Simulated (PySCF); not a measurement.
A PySCF script (with the pyscf-properties extension) for the NMR shieldings of SMILES CC(=O)[CH2][GeH2][SiH3], C₃H₁₀GeOSi, on a GFN2-xTB geometry:

```python
import basis_set_exchange as bse
import numpy as np
from pyscf import gto, dft
from pyscf.prop import nmr

atoms = """
C    -1.951228    0.653985   -0.559712
C    -1.172355   -0.636771   -0.627262
O    -0.921877   -1.188864   -1.675650
C    -0.651171   -1.143330    0.665690
Ge    1.334961   -0.895446    0.496729
Si    1.921467    1.269153   -0.187212
H    -1.378438    1.395914   -0.004881
H    -2.164451    1.022970   -1.559742
H    -2.887950    0.482201   -0.031919
H    -1.069316   -0.620983    1.523406
H    -0.836264   -2.211688    0.758948
H     1.781145   -2.008997   -0.412745
H     1.871992   -1.335288    1.849890
H     1.441318    2.246724    0.796444
H     1.301703    1.574511   -1.474870
H     3.372867    1.404853   -0.294139
"""
names = dict.fromkeys(["C", "O", "Ge", "Si", "H"], "pcSseg-1")
basis = {el: gto.basis.parse(bse.get_basis(n, elements=[el], fmt="nwchem")) for el, n in names.items()}
mol = gto.M(atom=atoms, basis=basis, charge=0, verbose=0)
mf = dft.RKS(mol, xc="PBE0")
mf.grids.level = 2
mf.grids.alignment = dft.numint.BLKSIZE   # the property module wants whole blocks of grid points
mf.conv_tol = 1e-9
mf.kernel()

calc = nmr.RKS(mf)   # GIAO
C = mf.mo_coeff
Co = C[:, mf.mo_occ > 0]
resp = mf.gen_response(singlet=True, hermi=2)
def vind(x):   # induced exchange potential for any number of trial vectors
    d = np.einsum("pi,xij,qj->xpq", C, 2 * x.reshape(-1, C.shape[1], Co.shape[1]), Co, optimize=True)
    return np.einsum("xpq,pi,qj->xij", resp(d - d.transpose(0, 2, 1)), C, Co, optimize=True).ravel()
mo1, _ = nmr.rhf.solve_mo1(calc, with_cphf=vind)
sigma = calc.kernel(mo1)
for i, s in enumerate(sigma):   # ppm
    print("%2d %-2s %9.2f" % (i, mol.atom_pure_symbol(i), np.trace(s) / 3))
```

Task: Give the expected output.

Result: 
```
 0 C     152.67
 1 C     -25.71
 2 O    -322.78
 3 C     155.81
 4 Ge   1574.55
 5 Si    463.19
 6 H      29.59
 7 H      29.81
 8 H      29.35
 9 H      29.46
10 H      29.24
11 H      27.73
12 H      27.77
13 H      28.14
14 H      28.16
15 H      28.18
```

These numbers come from an equivalent density-fitted implementation of the same equations, which agrees with the script to about 0.01 ppm for H and up to a few tenths of a ppm for heavy atoms, so last digits may differ.

Relativistic effects, spin–orbit coupling among them, are left out; they matter for Ge and for the light atoms bonded to it.

Size and cost of the density-fitted run: 183 basis functions, 55 s wall time on 1 thread of an Arm Neoverse N1, shared host; peak memory 0.97 GiB.
